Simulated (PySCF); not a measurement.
EPR parameters of [C10H8]+

Species: C10H8 (charge +1 and doublet state).
Cartesian coordinates in Å at the PBE0-D3(BJ)/def2-SVP level; atoms count from 1:
```
atom  x, y, z in Å
C1    -0.859    3.247   -0.237
C2    -0.815    2.031   -0.149
C3    -0.817    0.629   -0.046
C4    -2.040   -0.060    0.006
C5    -2.052   -1.440    0.108
C6    -0.840   -2.178    0.162
C7     0.370   -1.533    0.113
C8     0.435   -0.118    0.008
C9     1.667    0.598   -0.047
C10    2.917    0.039   -0.014
H11   -0.902    4.322   -0.315
H12   -2.972    0.506   -0.035
H13   -3.006   -1.971    0.148
H14   -0.877   -3.267    0.244
H15    1.291   -2.115    0.156
H16    1.594    1.687   -0.124
H17    3.805    0.673   -0.062
H18    3.085   -1.039    0.060
```

The hyperfine couplings belong to this conformer and change with its torsions.

As a line formula: `[CH+]=[C]c1ccccc1C=C` [radical] (charge +1).

Computed, not measured: UKS B3LYP, IGLO-III on C, pcH-1 on H, non-relativistic, mean-field spin-orbit, GIAO (PySCF 2.14.0). Geometry: PBE0-D3(BJ)/def2-SVP, one conformer, isolated ion. The SCF solution wasn't tested for stability. ⟨S²⟩ is 0.776 where a pure state has 0.75.

| Item | Value |
| --- | --- |
| g1, g2, g3 | 2.00219, 2.00252, 2.00341 |
| g_iso | 2.00271 |
| Form of g | rhombic: the two nearest values differ by 27 % of g3 − g1 |
| ⟨S²⟩ | 0.7765 (exact 0.7500) |

Hyperfine couplings atom by atom, in MHz; T1 to T3 are the principal values of the dipolar part:

| atom | isotope | a_iso | T1 | T2 | T3 | Mulliken spin population |
| --- | --- | --- | --- | --- | --- | --- |
| C1 | 13C | 15.8 | -19.1 | -15.7 | 34.9 | 0.22 |
| C2 | 13C | -20.1 | -3.8 | -1.4 | 5.2 | -0.04 |
| C3 | 13C | 9.9 | -16.0 | -14.5 | 30.5 | 0.18 |
| C4 | 13C | -14.7 | -11.6 | 5.5 | 6.1 | -0.09 |
| C5 | 13C | 12.6 | -15.1 | -14.1 | 29.2 | 0.19 |
| C6 | 13C | -0.9 | -4.1 | -3.9 | 8.0 | 0.04 |
| C7 | 13C | -7.1 | -1.7 | 0.5 | 1.1 | -0.03 |
| C8 | 13C | 11.1 | -18.2 | -16.5 | 34.7 | 0.22 |
| C9 | 13C | -18.1 | -3.3 | -0.4 | 3.6 | -0.05 |
| C10 | 13C | 29.6 | -32.4 | -32.1 | 64.5 | 0.42 |
| H11 | 1H | -18.6 | -8.3 | -1.9 | 10.1 | -0.01 |
| H12 | 1H | 4.1 | -1.9 | -0.6 | 2.5 | 0.00 |
| H13 | 1H | -12.7 | -7.5 | -1.1 | 8.6 | -0.01 |
| H14 | 1H | -3.9 | -2.9 | -1.5 | 4.3 | 0.00 |
| H15 | 1H | -0.3 | -2.6 | -0.5 | 3.1 | 0.00 |
| H16 | 1H | 1.6 | -3.6 | -1.9 | 5.5 | 0.00 |
| H17 | 1H | -27.8 | -15.3 | -1.7 | 17.0 | -0.02 |
| H18 | 1H | -26.5 | -14.2 | -2.2 | 16.4 | -0.02 |

The Mulliken spin populations are largest on C10 (+0.42), C1 (+0.22), C8 (+0.22) and C5 (+0.19). Five atoms exceed +0.15. The positive populations add up to 1.27 and the negative ones to -0.27, together 2S = 1.

The SMILES `[CH+]=[C]c1ccccc1C=C` draws the unpaired electron on C2, whose computed spin population is only -0.04.

Axes: g1 is normal to the molecular plane and g2 points within 1° of the C8–C9 bond.

Under fast tumbling the dipolar parts average out, and these isotropic splittings remain (the largest six): 1 × 1H (H17, I = 1/2, 2 lines) with 0.99 mT, 1 × 1H (H18, I = 1/2, 2 lines) with 0.94 mT, 1 × 1H (H11, I = 1/2, 2 lines) with 0.67 mT, 1 × 1H (H13, I = 1/2, 2 lines) with 0.45 mT, 1 × 1H (H12, I = 1/2, 2 lines) with 0.14 mT and 1 × 1H (H14, I = 1/2, 2 lines) with 0.14 mT.

The 13C coupling of C10 (29.6 MHz) shows only in satellite lines or after enrichment, since that isotope makes up about 1.07 % of natural carbon.

The spin density at the nucleus, in bohr⁻³, is negative for C2 (-0.0179), C9 (-0.0161) and C4 (-0.0131), for instance. A restricted open-shell determinant has no negative spin density anywhere; here it arises because α and β orbitals differ (spin polarisation).

Time and hardware: the PySCF run behind this (18 atoms in its input) took 3.4 min (wall time) on one thread (processor not recorded).
